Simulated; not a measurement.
Program: an electronic-structure code. Geometries: PBE0-D4/def2-TZVP. ΔE: electronic, gas phase. CBS: MP2 limit from def2 TZ/QZ plus the TZ coupled-cluster correction, frozen cores. This one scheme is used for every species. Functionals use def2-TZVPP. B3LYP here is the variant with VWN-RPA as its local correlation; programs differ in this. Each species was taken in one conformer, which may not be the lowest.

`C=C(C)C` + `[SiH3]S` → `C=C(C)S[SiH3]` + CH₄  (substitution at a C–C bond)

```
             level  ΔE (kJ/mol)  difference from CCSD(T)/CBS
           PBE0-D4          1.1                         -0.5
          B3LYP-D4         -1.3                         -2.9
            B2PLYP          4.6                          3.0
               PBE          3.2                          1.6
            r2SCAN          1.7                          0.1
              PBE0          6.9                          5.3
             B3LYP          9.0                          7.4
    MP2/def2-QZVPP         -4.1                         -5.7
SCS-MP2/def2-QZVPP          0.0                         -1.6
     MP2/CBS(def2)         -5.3                         -6.9
       CCSD(T)/CBS          1.6                            0
```

Largest T1 diagnostic among the species: 0.011.

The D4 term adds −10.4 kJ/mol with B3LYP and −5.8 kJ/mol with PBE0; it sums over pairs of atoms, weighted by their polarisabilities, and B3LYP, whose exchange is more repulsive, gets the larger term. In def2-TZVPP, CCSD(T) changes the Hartree–Fock value by −15.0 kJ/mol (the triples alone add −4.7 kJ/mol) and MP2 changes it by −21.9 kJ/mol. From PBE to PBE0 (25 % exact exchange), in def2-TZVPP and without D4, ΔE moves by +3.7 kJ/mol.

CCSD(T)/CBS has its own doubt, a few kJ/mol and more with outer-core shells, so smaller differences from it don't rank the levels.

Wall times of runs on species here (5 to 13 atoms): PBE0-D4/def2-TZVPP single point (4 runs), 0.25 to 4.5 s each on 2 to 4 threads; CCSD(T)/def2-QZVPP single point (2 runs), 4.8 to 16 s each on 2 threads, plus one NVIDIA H100 GPU for one of the runs; MP2/def2-QZVPP single point (2 runs), 5.5 to 46 s each on 2 to 4 threads; CCSD(T)/def2-TZVPP single point (4 runs), 0.55 s to 4.2 min each on 2 to 4 threads. The processor was Arm Neoverse V1 (where recorded). Some hosts and some GPUs were shared, so the times are rough. The program was a development build.
